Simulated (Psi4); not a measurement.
I₃Sn (SMILES [I][Sn-]([I])[I]), charge -1, singlet, geometry from GFN2-xTB (such geometries of metal compounds can be far from the true shape) (all electrons, no relativity) (a gas-phase anion, which may not be bound at this level); HF/STO-3G (Psi4).

Starting point, a job that works:

Input for Psi4:
```
memory 2 GB

molecule {
-1 1
Sn
I  1 2.836263
I  1 2.836263 2 102.425508
I  1 2.836263 2 102.425508 3 -105.912050
}

set {
  basis sto-3g
  scf_type pk
}

energy('scf')
print_variables()
```

It converges to -26515.52718 Eh.

Edit:
```diff
 molecule {
--1 1
+1 -1
 Sn
```

Predict the outcome of the edited job.

Charge and multiplicity are swapped. The program stops before any SCF cycle: `qcelemental.exceptions.MoleculeFormatError: Unprocessable Molecule remnants under [psi4, xyz, xyz+, psi4+]:`.

Edit:
```diff
 I  1 2.836263
-I  1 2.836263 2 102.425508
+I  1 102.425508 2 2.836263
 I  1 2.836263 2 102.425508 3 -105.912050
```

What happens when this is run?

Distance and angle are swapped in row 3. The run ends without an error, but with the wrong result: -26515.38938 Eh against -26515.52718 Eh for the correct input (86.5 kcal/mol). Signs: nuclear repulsion 1368.06 Eh in place of 2491.82 Eh.

Edit:
```diff
 I  1 2.836263 2 102.425508 3 -105.912050
-}
```

Predict the outcome of the edited job.

The molecule block isn't closed. The program stops before any SCF cycle: `SyntaxError: '{' was never closed`.

Edit:
```diff
-memory 2 GB
+memory 2 MB
```

What does the program do after this edit?

The memory is far too small. The program stops before any SCF cycle: `psi4.driver.p4util.exceptions.ValidationError: set_memory(): Requested 1.91 MiB (2.0 MB); minimum 250 MiB (263 MB). Please, sir, I want some more.`.
